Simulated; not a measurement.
Species: Bi+. Configuration: [Hg] 6p2. Method: scalar-relativistic Kohn-Sham, LDA (Slater exchange, Perdew-Wang correlation), spin-unpolarised, spherical densities, finite nucleus; Fermi nuclear charge, rms radius 5.5211 fm; computed with a radial shooting solver on a logarithmic mesh with Libxc functionals.

Local quantities along the radius. ELF = 1/(1 + alpha^2) is the electron localisation function; alpha = (tau - tau_W)/tau_unif compares the Pauli kinetic energy density with that of the uniform gas; -r V(r) is the screened charge that the Kohn-Sham potential presents (atomic units); s = |grad rho|/(2 (3 pi^2)^(1/3) rho^(4/3)) is the reduced gradient. tau is taken from the large components.

r (bohr),ELF,alpha,-r V(r),s
0.001771,0.999,0.02819,82.03,0.7156
0.002538,0.999,0.03558,81.60,0.6484
0.003609,0.998,0.04899,81.00,0.6172
0.005173,0.994,0.07700,80.16,0.6182
0.007415,0.980,0.1427,79.00,0.6520
0.01054,0.911,0.3135,77.46,0.7085
0.01511,0.620,0.7822,75.36,0.7263
0.02166,0.339,1.397,72.60,0.5326
0.0308,0.487,1.026,69.12,0.2943
0.04415,0.734,0.6022,64.63,0.3384
0.06327,0.593,0.8281,59.11,0.4735
0.08997,0.353,1.354,52.71,0.3099
0.129,0.665,0.7103,45.26,0.2483
0.1848,0.548,0.9086,37.20,0.4786
0.2628,0.349,1.365,29.08,0.1981
0.3767,0.717,0.6286,21.09,0.2997
0.54,0.436,1.138,14.49,0.5711
0.7678,0.454,1.097,9.610,0.3639
1.1,0.644,0.7437,5.963,0.5357
1.577,0.404,1.216,3.680,0.7757
2.243,0.411,1.198,2.488,0.9274
3.215,0.430,1.152,1.879,1.502
4.608,0.131,2.572,1.523,3.436
6.552,0.006,12.70,1.252,11.33
9.391,0.000,193.2,1.072,65.60

On this mesh the ELF has minima near r = 0.022, 0.090, 0.22, 0.64, 1.9 bohr, which separate the shells, and maxima near 0.044 (0.73), 0.15 (0.71), 0.38 (0.72), 1.1 (0.64), 2.7 (0.46).

Self-consistent cycle (total energy in hartree, residual of the potential): 1: -21501.03653, 1e+01; 2: -21511.06817, 6e+00; 3: -21512.69553, 8e-01; 4: -21512.51332, 4e-01; 5: -21512.53080, 2e-02; 6: -21512.53582, 6e-03; 7: -21512.53586, 2e-04; 8: -21512.53587, 8e-04; 9: -21512.53588, 5e-05; 10: -21512.53588, 3e-05; 11: -21512.53588, 2e-06; 12: -21512.53588, 6e-08; 13: -21512.53588, 2e-08; 14: -21512.53588, 5e-09.

The calculation behind this needed 0.21 s (wall time) on one thread (processor not recorded).
